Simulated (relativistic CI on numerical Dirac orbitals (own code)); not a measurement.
# Sensitivity of the levels of Es LV to α and to the nuclear radius

These numbers are calculated, not measured: Dirac-Coulomb-Breit CI, orbitals from a KLI potential per configuration, derivatives by finite differences, unscaled Slater integrals, QED left out (own radial code, finite nucleus).

CI space (outside the closed core [Ar] 3d10): 4s²4p⁶4d⁹, 4s²4p⁶4d⁸4f, 4s²4p⁵4d¹⁰, 4s²4p⁵4d⁹4f, 4s4p⁶4d¹⁰, 4s4p⁶4d⁹4f, 4s²4p⁴4d¹⁰4f, 4s²4p⁶4d⁸5s. Levels of other configurations are missing.

With x = (α/α₀)² − 1 an excitation energy changes as ω = ω₀ + qx; K = 2q/ω₀ is the relative enhancement. Terms are leading LS components, so labels can repeat. The field-shift factor is F = δν/δ⟨r²⟩ for the transition from the lowest level.

Lowest level 4s²4p⁶4d⁹ ²D5/2.

```tsv
Level	ω₀ (cm⁻¹)	q (cm⁻¹)	K	F (GHz/fm²)
4s²4p⁶4d⁹ ²D3/2	648373	673100	2.08	75.9
4s²4p⁶4d⁸4f ²F°5/2	2518981	20870	0.0166	160
4s²4p⁶4d⁸4f ⁴P°3/2	2537250	33620	0.0265	161
4s²4p⁶4d⁸4f ⁴F°7/2	2544830	28980	0.0228	162
4s²4p⁶4d⁸4f ²I°13/2	2570971	13290	0.0103	162
4s²4p⁶4d⁸4f ⁴G°9/2	2583131	21960	0.017	163
4s²4p⁶4d⁸4f ²F°5/2	2584782	31130	0.0241	162
4s²4p⁶4d⁸4f ⁴H°11/2	2600887	20320	0.0156	163
4s²4p⁶4d⁸4f ²G°7/2	2625299	26270	0.02	160
4s²4p⁶4d⁸4f ²D°3/2	2632269	26580	0.0202	163
4s²4p⁶4d⁸4f ²H°9/2	2656485	22520	0.017	163
4s²4p⁶4d⁸4f ²P°1/2	2663487	20910	0.0157	163
4s²4p⁶4d⁸4f ⁴I°15/2	2737461	195500	0.143	189
4s²4p⁶4d⁸4f ²F°5/2	2740014	35310	0.0258	167
4s²4p⁶4d⁸4f ²P°1/2	2742024	202800	0.148	189
4s²4p⁶4d⁸4f ²G°9/2	2746620	199700	0.145	189
4s²4p⁶4d⁸4f ⁴H°13/2	2765671	199800	0.144	189
4s²4p⁶4d⁸4f ²P°3/2	2772619	414000	0.299	178
4s²4p⁶4d⁸4f ²F°7/2	2788313	203300	0.146	187
4s²4p⁶4d⁸4f ²H°11/2	2792979	198400	0.142	190
4s²4p⁶4d⁸4f ²G°9/2	2840796	202900	0.143	189
4s²4p⁶4d⁸4f ²D°5/2	2866868	199400	0.139	190
4s²4p⁶4d⁸4f ⁴G°11/2	2868959	203200	0.142	193
```

At this charge energies of transitions that change n are usually good to better than 1 %, and those within a shell (Δn = 0) to a few per cent.
